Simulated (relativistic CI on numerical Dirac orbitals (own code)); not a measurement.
Computed by Dirac-Coulomb-Breit CI, separate exchange-only KLI orbitals for each configuration, QED by a radiative potential, unscaled Slater integrals (own radial code, finite nucleus).

The strongest absorption lines from the ground level of an ion, among the configurations computed and to levels below about 558 eV (vacuum wavelength in nm, gf): 3.5289 (0.001), 4.3752 (0.0057), 5.3944 (3.2), 6.7353 (1.1).

(1) Which ion is it?
A. Bk XXXIV
B. Bk XXXII
C. Fm XXXVII
D. Bk XXXVI

## Answers

(1) A. Bk XXXIV has 64 electrons and the ground level 4f¹⁴5s²5p² ³P0; the strongest line goes to 4f¹⁴5s²5p5d ³D°1. The pattern of lines fixes the number of electrons, and along that sequence the line energies rise steadily with the charge (about as its square where n changes within one kind of shell, about linearly where n is kept but much faster in heavy ions where fine structure, which grows about as Z⁴, sets the gap, and irregularly where shells cross), which fixes Z. Configurations outside the model, such as inner-shell arrays, can give stronger lines. At this charge energies of transitions that change n are usually good to better than 1 %, and those within a shell (Δn = 0) to a few per cent.

LS names give the leading component of a level, which can be under half, so a name can repeat, a term be missing and a line seem to break the LS rules.

The calculation behind this needed 1.4 s of wall time on one thread (processor not recorded).
